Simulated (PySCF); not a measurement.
Several orderings of computed values.

All species are isolated and taken at one optimised geometry, non-relativistic unless stated; the electronic structure was computed with PySCF and density fitting.

Dipoles, sizes and rotational constants follow the conformer. The torsions of the flexible species, by atom-mapped SMILES:
- `[CH3:1][CH2:2]/[C:3]([CH3:4])=[CH:5]/[CH:6]([F:7])[F:8]`: C1–C2–C3–C4 -69°, C3–C5–C6–F7 69°
- `[CH2:1]=[CH:2][CH2:3][C@@H:4]([F:5])[C@H:6]([CH3:7])[F:8]`: C1–C2–C3–C4 120°, C2–C3–C4–F5 65°, C3–C4–C6–C7 180°
- `[O+:1]#[C:2][C@H:3]([Cl:4])[CH2:5][C:6]([F:7])([F:8])[F:9]`: C2–C3–C5–C6 43°, C3–C5–C6–F7 -43°
- `[O:1]=[CH:2][O:3][c:4]1[cH:5][n:6][o:7][cH:8]1`: O1–C2–O3–C4 0°, C2–O3–C4–C5 180°
- `[CH3:1][CH:2][Si@@:3]([CH3:4])([SiH3:5])[C:6]#[N:7]`: C1–C2–Si3–C4 163°
- `[O-:1][C@@:2]1([C:3]([F:4])([F:5])[F:6])[CH2:7][C:8]1([F:9])[F:10]`: O1–C2–C3–F4 169°
- `[CH2:1][c:2]1[cH:3][n:4][c:5]([CH2:6][OH:7])[cH:8][n:9]1`: N4–C5–C6–O7 0°, H–O7–C6–C5 0°

Question: Rank by electronic spatial extent ⟨r²⟩ about the centre of nuclear charge, highest first (PBE0/def2-SVPD at GFN2-xTB geometries).
A. `[O+]#C[C@H](Cl)CC(F)(F)F`
B. `C=CC[C@@H](F)[C@H](C)F`
C. `CC/C(C)=C/C(F)F`
D. `O=COc1cnoc1`

Answer: C (1279 bohr²), B (1258 bohr²), A (1228 bohr²), D (876 bohr²).

Give the two extremes of that set in Å².

`O=COc1cnoc1`: 245 Å²; `CC/C(C)=C/C(F)F`: 358 Å².

Question: Rank by HOMO–LUMO gap, lowest first (PBE0/def2-SVPD at GFN2-xTB geometries).
A. `C=CC[C@@H](F)[C@H](C)F`
B. `[O+]#C[C@H](Cl)CC(F)(F)F`
C. `CC/C(C)=C/C(F)F`
D. `O=COC1=CON=C1`

Answer: B (6.39 eV), D (6.80 eV), C (7.23 eV), A (7.81 eV).

Question: Rank by lowest singlet excitation, lowest first (TDDFT PBE0/def2-SVPD at GFN2-xTB geometries).
A. `CC/C(C)=C/C(F)F`
B. `C=CC[C@@H](F)[C@H](C)F`
C. `O=COc1cnoc1`
D. `[O+]#C[C@H](Cl)CC(F)(F)F`

Answer: D (4.78 eV), C (5.84 eV), A (6.78 eV), B (7.39 eV).

Give the two extremes of that set as wavelengths.

`[O+]#C[C@H](Cl)CC(F)(F)F`: 259 nm; `C=CC[C@@H](F)[C@H](C)F`: 168 nm.

Question: Rank by HOMO energy, lowest first (PBE0/def2-SVPD at GFN2-xTB geometries).
A. `CC/C(C)=C/C(F)F`
B. `O=COc1cnoc1`
C. `C=CC[C@@H](F)[C@H](C)F`
D. `[O+]#C[C@H](Cl)CC(F)(F)F`

Answer: D (-14.90 eV), B (-7.85 eV), C (-7.67 eV), A (-7.54 eV).

Question: Rank by smallest rotational constant, lowest first (GFN2-xTB).
A. `C[CH][Si@@](C)([SiH3])C#N` [radical]
B. `O=COc1cnoc1`
C. `[CH2]c1cnc(CO)cn1` [radical]
D. `[O-][C@@]1(C(F)(F)F)CC1(F)F`

Answer: C (0.884 GHz), D (0.958 GHz), A (1.155 GHz), B (1.226 GHz).

Run times: 7 timed runs behind this (inputs of 11 to 18 atoms) took 24 s to 2 min of wall time each (median 50 s), on one thread of various Arm Neoverse and Intel Xeon processors. The hosts were shared, so the times are rough.
